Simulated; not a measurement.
The numbers below are computed, except where a source is named.
All-electron atom: the einsteinium ion Es+ in [Rn] 5f11 7s1 (the NIST ground configuration). Code: a radial shooting solver on a logarithmic mesh with Libxc functionals. Model: scalar-relativistic Kohn-Sham, PBE, spin-unpolarised, spherical densities, point nucleus.

Unscreened Slater integrals over Kohn-Sham orbitals (cm^-1). Empty in this configuration: 6d.

integral    value
F0(7s,7s)   55979
F0(7s,5f)   70948
G3(7s,5f)  4014.1
F0(7s,6p)   68744
G1(7s,6p)  7271.8
F0(7s,6s)   70417
G0(7s,6s)  2577.8
F0(7s,6d)   59584
G2(7s,6d)   25647
F0(5f,5f)  175140
F2(5f,5f)   85383
F4(5f,5f)   55335
F6(5f,5f)   40495
F0(5f,6p)  137460
F2(5f,6p)   59508
G2(5f,6p)   39227
G4(5f,6p)   28671
F0(5f,6s)  161780
G3(5f,6s)   50112
F0(5f,6d)   84861
F2(5f,6d)   23276
F4(5f,6d)   11633
G1(5f,6d)   13147
G3(5f,6d)  9416.0
G5(5f,6d)  6963.8
F0(6p,6p)  121400
F2(6p,6p)   66044
F0(6p,6s)  134370
G1(6p,6s)   81072
F0(6p,6d)   81426
F2(6p,6d)   34059
G1(6p,6d)   34724
G3(6p,6d)   21406
F0(6s,6s)  154710
F0(6s,6d)   84449
G2(6s,6d)   14595
F0(6d,6d)   65658
F2(6d,6d)   33053
F4(6d,6d)   21340

Derived for the open shells (J is the average intra-shell exchange parameter used in DFT+U). 5f: F4/F2 = 0.648, F6/F2 = 0.474, J = (286 F2 + 195 F4 + 250 F6)/6435 = 7045 cm^-1.

Time and hardware: the calculation behind this took 0.19 s of wall time on one thread (processor not recorded).
